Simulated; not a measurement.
A nudged elastic band was laid between two geometries of CH₆SiTe (9 atoms, charge 0, multiplicity 1).

All numbers below come from an electronic-structure code, RKS PBE-D4/def2-SVP.

```yaml
movable_images: 5
climbing_image: yes
spring: 5.0 eV/Å²
optimiser: quadratic models (default)
start_path: IDPP
force_threshold: 0.05 eV/Å
iteration_limit: 60
end_points: relaxed
```

First end point:

```xyz
9
Properties=species:S:1:pos:R:3
C -0.801 0.733 -0.611
Si 0.383 -0.697 -0.268
Te 2.009 -0.184 1.601
H -1.472 0.481 -1.458
H -0.237 1.653 -0.864
H -1.428 0.943 0.279
H 1.277 -0.964 -1.449
H -0.387 -1.951 0.049
H 0.744 -0.059 2.704
```

Last end point:

```xyz
9
Properties=species:S:1:pos:R:3
C -0.955 0.591 -0.532
Si 0.301 -0.768 -0.161
Te 2.393 0.124 0.948
H -0.504 1.374 -1.173
H -1.302 1.068 0.407
H -1.839 0.166 -1.053
H 0.817 -1.401 -1.426
H -0.319 -1.839 0.696
H 1.496 0.638 2.277
```

Task: Which bonds break or form, and what moves?

Result: No bond is made or broken. The dihedral H4–C1–Si2–Te3 goes from 178 to 57°. The two ends are copies of one structure, up to a mirror image or an exchange of like atoms.

Task: Give the energies along the band, and the barrier.

Result: The run converged. The highest image is number 3 of 0 to 6, 1.6 kcal/mol above the ends, which have the same energy within 2 meV. A vibrational analysis at the climbing image gives one clearly imaginary mode, 167i cm⁻¹: a first-order saddle point.

```
image  path coordinate (Å)  energy (kcal/mol)  dihedral H4–C1–Si2–Te3 (°)
    0                 0.00                0.0                         178
    1                 0.57                0.4                         158
    2                 1.14                1.2                         138
    3                 1.72                1.6                         118
    4                 2.29                1.2                          97
    5                 2.86                0.4                          77
    6                 3.44                0.0                          57
```

Task: What is the geometry of the highest image?

Result: 
```xyz
9
Properties=species:S:1:pos:R:3
C -0.929 0.646 -0.552
Si 0.301 -0.754 -0.189
Te 2.347 0.013 1.091
H -1.036 0.792 -1.645
H -0.585 1.603 -0.113
H -1.926 0.407 -0.132
H 0.891 -1.322 -1.452
H -0.371 -1.872 0.563
H 1.396 0.442 2.412
```

Task: What are the harmonic wavenumbers there?

Result: 167i, 128, 168, 313, 393, 540, 667, 674, 714, 823, 837, 900, 1213, 1380, 1388, 2053, 2150, 2162, 2983, 3085, 3091 cm⁻¹.

The run took 36 s on 1 thread of Intel(R) Xeon(R) Platinum 8559C (Emerald Rapids) (shared host), peak memory 0.14 GiB.
